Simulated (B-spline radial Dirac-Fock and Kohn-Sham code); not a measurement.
How the binding energies of Cr⁴⁺ add up

System: Cr⁴⁺ in the configuration [Ar] 3d2, inside a Watson sphere of charge -4 and radius 1.8 Å (a model of the Madelung potential; inside it an electron's potential energy is raised by 32.0 eV); nuclear rms radius 3.6452 fm (A = 52).

Input file task.json (cfg lists n, l and occupation; rrms is the nuclear radius in fm):

```json
{"items": [{
  "Z": 24,
  "q": 4,
  "cfg": [[1, 0, 2], [2, 0, 2], [2, 1, 6], [3, 0, 2], [3, 1, 6], [3, 2, 2]],
  "A": 52,
  "rrms": 3.6452,
  "watson": [-4, 1.8],
  "do": ["binding"]
}]}
```

Launch: `python xray_run.py task.json out`

Model: Dirac-Fock ΔSCF + Breit + QED. Program: an atomic code on a B-spline grid. Electron correlation is not included. Energies are counted from the vacuum level.

All terms are in eV, carry their sign (relaxation lowers the binding energy) and add up to the binding energy; ⟨r⟩ is the mean radius of the orbital in the initial state.

```
  subshell  −ε (Koopmans)  relaxation  Gaunt  retardation    QED  binding energy  ⟨r⟩ (bohr)
    K (1s)         6076.2      -34.35  -6.39         0.38  -2.73          6033.1       0.064
   L1 (2s)          756.8      -11.84  -0.38         0.00  -0.26           744.4       0.291
L2 (2p1/2)          643.7      -13.32  -0.71         0.07   0.04           629.8       0.257
L3 (2p3/2)          634.9      -13.15  -0.48         0.08   0.02           621.4       0.260
   M1 (3s)          120.2       -1.90  -0.04         0.00  -0.04           118.2       0.875
M2 (3p1/2)          84.70       -1.82  -0.08         0.01   0.01           82.82       0.915
M3 (3p3/2)          83.52       -1.78  -0.04         0.01   0.00           81.71       0.922
 M4,5 (3d)          36.49       -1.40   0.01         0.00   0.00           35.10       1.016
```

For the deepest level, K (1s), the Breit terms make up -0.100 % of the binding energy, QED -0.045 % and orbital relaxation -0.569 %.

Values without a named source are computed, but for edge energies of neutral atoms, which are taken from tables.
